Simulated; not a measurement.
Reactions of `CN(C)[SiH3]`.

Calculated with an electronic-structure code (gas phase, PBE0-D4/def2-TZVP geometries, no zero-point term in ΔE). CCSD(T)/CBS is the MP2 limit (def2-TZVPP, def2-QZVPP) plus CCSD(T) − MP2 in def2-TZVPP, frozen cores. This one scheme is used for every species. DFT in def2-TZVPP. B3LYP here is the variant with VWN-RPA as its local correlation; programs differ in this. def2 core potentials past Kr. For Br, Ga, Mg, Sn outer-core shells are correlated without core-valence functions, which leaves a few kJ/mol of doubt a bond. Scalar relativity is left out up to krypton. Each species was taken in one conformer, which may not be the lowest.

```
                                                                                    reaction  CCSD(T)/CBS(def2) (kcal/mol)
`CN(C)[SiH3]` + `[OH][Al]([O][SiH3])[O][SiH3]` → `[SiH3][O][Al]([O][SiH3])[O][SiH3]` + `CNC`                         -15.3
                             `CN(C)[SiH3]` + `B[Si](O)(F)Cl` → `B[Si](F)(Cl)O[SiH3]` + `CNC`                             ?
                                               `CN(C)[SiH3]` + `CSCO` → `COCSC` + `CN[SiH3]`                           3.4
                                                       `CN(C)[SiH3]` + H₂ → CH₄ + `CN[SiH3]`                         -22.8
                    `CN(C)[SiH3]` + `C[O][Ga]([OH])[Br]` → `C[O][Ga]([Br])[O][SiH3]` + `CNC`                         -13.0
                    `CN(C)[SiH3]` + `[OH][Al]([OH])[OH]` → `[OH][Al]([OH])[O][SiH3]` + `CNC`                         -15.2
                      `CN(C)[SiH3]` + `C[SiH2][SnH2][SH]` → `CN(C)[SiH2]S` + `C[SiH2][SnH3]`                             ?
                                `CN(C)[SiH3]` + `C[S][Mg][OH]` → `C[S][Mg][O][SiH3]` + `CNC`                             ?
                             `CN(C)[SiH3]` + `O=CC(F)(F)Cl` → `FC(F)([SiH3])Cl` + `CN(C)C=O`                          -6.4
                                         `CN(C)[SiH3]` + `N[SiH3]` → `[SiH3]N[SiH3]` + `CNC`                          -2.7
```

Q: Fill in the missing values. (Estimate.)

A: Computed: `CN(C)[SiH3]` + `B[Si](O)(F)Cl` → `B[Si](F)(Cl)O[SiH3]` + `CNC`: -14.3 kcal/mol; `CN(C)[SiH3]` + `C[SiH2][SnH2][SH]` → `CN(C)[SiH2]S` + `C[SiH2][SnH3]`: -1.5 kcal/mol; `CN(C)[SiH3]` + `C[S][Mg][OH]` → `C[S][Mg][O][SiH3]` + `CNC`: -19.0 kcal/mol.

Largest T1 diagnostic: 0.014, for `CN(C)C=O`.

Wall-clock times of runs on species here (2 to 16 atoms): PBE0-D4/def2-TZVPP single point (25 runs), 0.05 to 11 s each on 2 to 8 threads, plus one NVIDIA H100 GPU for 2 of the runs; MP2/def2-QZVPP single point (20 runs), 6 to 36 s each on 2 to 8 threads, plus one NVIDIA H100 GPU for 4 of the runs; PBE0-D4/def2-TZVP relaxation (25 runs), 0.15 s to 3.1 min each on 2 to 8 threads, plus one NVIDIA H100 GPU for 5 of the runs; PBE0-D4/def2-TZVP vibrational analysis (19 runs), 0.15 s to 9.2 min each on 2 to 8 threads, plus one NVIDIA H100 GPU for 3 of the runs. They ran on various AMD EPYC, Arm Neoverse and Intel Xeon processors (where recorded). Some hosts and some GPUs were shared with other jobs. The program was a development build.
